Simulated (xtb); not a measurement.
The aim was a calculation of C2H7Al (SMILES [CH3][AlH][CH3]), singlet, at a GFN2-xTB geometry (such geometries of metal compounds can be far from the true shape) with GFN2-xTB run with xtb.

Input for xtb:
```
$ xtb mol.xyz --gfn 2 --chrg 0 --uhf 0 --json

# file mol.xyz
11

Al    0.35298301   -0.09679108   -0.29438078
C    -0.54675057   -1.67224407    0.52286895
H    -0.14101575   -2.60677352    0.11529983
H    -1.62818961   -1.69634184    0.34377780
H    -0.42176746   -1.72806399    1.61066284
C    -0.04540479    1.83461833   -0.02902321
H     0.68048984    2.45884494   -0.56521044
H    -0.00927651    2.14534959    1.02183624
H    -0.00927651    2.14534959    1.02183624
H    -1.03660266    2.12796203   -0.39441129
H     1.52051514   -0.41693876   -1.26807926
```

The log (banner, timings and long lists left out):

```
   ID    Z sym.   atoms
    1   13 Al     1
    2    6 C      2, 6
    3    1 H      3-5, 7-11

           -------------------------------------------------
          |                Calculation Setup                |
           -------------------------------------------------

########################################################################
[ERROR] Program stopped due to fatal error
-3- Some atoms in the start geometry are *very* close
-2- XTB REFUSES TO CONTINUE WITH THIS CALCULATION!
-1- Found *very* short distance of  0.000E+00 for H8-H9
########################################################################
```

**Question.** Diagnose this run.

**Answer.** The line of atom 8 was pasted twice. The program stops before any SCF cycle: `-1- Found *very* short distance of  0.000E+00 for H8-H9`. Mend: delete the second copy.
```diff
 # file mol.xyz
-11
+10
-H    -0.00927651    2.14534959    1.02183624
```
The mended run converges to -8.88454 Eh.
